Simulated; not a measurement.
All-electron atom: Fm30+ in [Xe] 4f14 5d2. Calculated with a radial shooting solver on a logarithmic mesh with Libxc functionals: scalar-relativistic Kohn-Sham, LB94 model potential, spin-polarised, spherical densities, finite nucleus; open shells are filled with parallel spins first (spin-orbit coupling, left out, can overturn this in heavy ions); Fermi nuclear charge, rms radius 5.89 fm (estimated from 0.836 A^(1/3) + 0.57 fm). Some entries of the table are withheld. Estimate them.

orbital  occ.  eigenvalue (hartree)  r(max) (bohr)
1s down     1             -5287.381       0.006911
1s up       1             -5287.379       0.006911
2s up       1             -1049.010        0.04220
2s down     1             -1049.002        0.04220
2p up       3             -849.8067        0.03704
2p down     3             -849.7997        0.03704
3s up       1             -295.7921         0.1202
3s down     1             -295.7804         0.1202
3p up       3             -241.5195         0.1251
3p down     3             -241.5089         0.1251
3d up       5             -200.4042         0.1027
3d down     5             -200.3852         0.1027
4s up       1             -101.6431         0.2661
4s down     1             -101.6206         0.2661
4p up       3             -83.90089         0.2883
4p down     3             -83.88652         0.2884
4d up       5             -68.17743         0.2902
4d down     5             -68.16700         0.2903
4f up       7             -52.39127            (1)
4f down     7             -52.38347            (2)
5s down     1             -45.63797         0.5281
5s up       1             -45.63166         0.5285
5p up       3             -39.30350         0.5834
5p down     3             -39.28738         0.5827
5d up       2                   (3)         0.6289
5d down     0                   (4)         0.6280

Answer. 
(1) 4f up r(max) (bohr): 0.2463
(2) 4f down r(max) (bohr): 0.2463
(3) 5d up eigenvalue (hartree): -33.20072
(4) 5d down eigenvalue (hartree): -33.16902

Timing: the run behind this took 0.25 s (wall time) on one thread (processor not recorded).
